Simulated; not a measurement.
Reactions of `CB(N)N`.

Computed with an electronic-structure code on PBE0-D4/def2-TZVP structures; ΔE is electronic, products minus reactants. CBS: MP2 limit from def2 TZ/QZ plus the TZ coupled-cluster correction, frozen cores. This one scheme is used for every species. DFT in def2-TZVPP. B3LYP here is the variant with VWN-RPA as its local correlation; programs differ in this. For Br outer-core shells are correlated without core-valence functions, which leaves a few kJ/mol of doubt a bond. Scalar relativity is left out up to krypton. One conformer a species, not always the lowest. Close contacts that the SMILES don't draw, and that count in the energies: H···Al 1.99 Å in `B[NH][AlH][Cl]`.

| reaction | CCSD/CBS(def2) (kJ/mol) | ωB97X-V (kJ/mol) | PBE-D4 (kJ/mol) | B3LYP-D4 (kJ/mol) | CCSD(T)/CBS(def2) (kJ/mol) |
| --- | --- | --- | --- | --- | --- |
| `CB(N)N` + `[CH3][Al]([OH])[OH]` → `C[O][Al]([CH3])[OH]` + `NBN` | 101 | 93 | 96 | 91 | 102 |
| `CB(N)N` + H–F → `CB(N)F` + NH₃ | -53 | -58 | -53 | -57 | -51 |
| `CB(N)N` + `O[Si]O[SiH3]` → `NB(N)O[SiH3]` + `C[Si]O` | 63 | 64 | 62 | 64 | 63 |
| `CB(N)N` + `B[NH][AlH][Cl]` → `BNB(C)N` + `[NH2][AlH][Cl]` | -14 | -12 | -6 | -17 | -11 |
| `CB(N)N` + `O=C[SiH2][SiH3]` → `CB(N)[SiH2][SiH3]` + `NC=O` | 40 | 26 | 13 | 28 | 37 |
| `CB(N)N` + `O[Si](F)(Br)O[SiH3]` → `CB(N)O[SiH3]` + `N[Si](O)(F)Br` | 27 | 24 | 21 | 25 | 26 |

Largest T1 diagnostic: 0.016, for `NC=O`.

Wall-clock times of runs on species here (2 to 15 atoms): PBE-D4/def2-TZVPP single point (19 runs), 0.2 to 6 s each on 2 to 4 threads, plus one NVIDIA H100 GPU for one of the runs; PBE0-D4/def2-TZVP vibrational analysis (17 runs), 1.2 s to 2.9 min each on 2 to 4 threads. They ran on various AMD EPYC, Arm Neoverse and Intel Xeon processors (where recorded). Some hosts and some GPUs were shared, so the times are rough. The program was a development build.
